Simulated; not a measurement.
The numbers below are computed, except where a source is named.
All-electron atom: W49+ in [Ne] 3s1 3p6 3d8 (not the ground configuration). Code: a radial shooting solver on a logarithmic mesh with Libxc functionals. Model: non-relativistic Kohn-Sham, SCAN, spin-unpolarised, spherical densities, point nucleus; meta-GGA in the generalised Kohn-Sham scheme; relativity is left out, which matters for an element this heavy.

Normalised radial functions P(r) = r R(r), r in bohr:

```
   r/bohr * 3d (the largest magnitude, 2.49, reaches the edge; | marks zero)
0.0009424 *
  0.00117 *
 0.001463 *
 0.001816 *
 0.002272 *
  0.00282 *
   0.0035 *
 0.004378 *
 0.005434 *
 0.006798 *
 0.008437 *
  0.01047 *
   0.0131 |*
  0.01626 |*
  0.02034 | *
  0.02525 |   *
  0.03133 |      *
   0.0392 |          *
  0.04865 |               *
  0.06086 |                       *
  0.07554 |                                 *
  0.09375 |                                          *
   0.1173 |                                                   *
   0.1456 |                                                      *
   0.1821 |                                                  *
    0.226 |                                        *
   0.2805 |                          *
   0.3509 |             *
   0.4356 |    *
   0.5449 |*
   0.6763 *
```

3d: eigenvalue -4385.3 eV, 0 radial nodes, <r> = 0.175 bohr, 90 % of the charge inside 0.267 bohr.

Time and hardware: the run behind this took 0.07 s of wall time on one thread (processor not recorded).
